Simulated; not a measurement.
Exchange energies: the exact (Fock) value of the Kohn-Sham orbitals and density-functional approximations, in hartree. Species: Be [He] 2s2; Al+ [Ne] 3s2; Hg2+ [Xe] 4f14 5d10; Cr [Ar] 3d5 4s1; Pd [Kr] 4d10. Method: non-relativistic Kohn-Sham, LDA (Slater exchange, Perdew-Wang correlation), spin-polarised, spherical densities, point nucleus; computed with a radial shooting solver on a logarithmic mesh with Libxc functionals. Every spin shell is full or empty, so the densities are truly spherical. Functionals are evaluated on that one density, not self-consistently.

functional	Be	Al+	Hg2+	Cr	Pd
exact	-2.63650	-17.8134	-344.664	-47.5747	-138.869
LDA	-2.2903	-16.320	-331.60	-44.530	-132.01
PBEsol	-2.4951	-17.180	-338.51	-46.296	-135.74
revPBE	-2.6449	-17.828	-343.81	-47.636	-138.58
RPBE	-2.6546	-17.858	-343.92	-47.685	-138.66
PW91	-2.6202	-17.816	-344.85	-47.711	-138.97
PW86	-2.6566	-17.951	-343.34	-47.870	-138.77
OPTX	-2.6375	-17.823	-351.26	-47.908	-140.56
WC	-2.5556	-17.531	-342.55	-47.132	-137.74
AM05	-2.3647	-16.524	-332.29	-44.854	-132.50
SOGGA	-2.4913	-17.172	-338.48	-46.284	-135.72
G96	-2.6318	-17.845	-346.30	-47.829	-139.44
EV93	-2.7650	-18.126	-342.94	-47.963	-138.63
TPSS	-2.6496	-17.885	-343.22	-47.760	-138.62
SCAN	-2.6318	-17.871	-344.87	-47.822	-139.19
Tao-Mo	-2.6538	-17.832	-341.82	-47.522	-137.87

Timing: 5 timed runs behind this needed 0.13 to 0.41 s of wall time each (median 0.26 s), on one thread (processor not recorded).
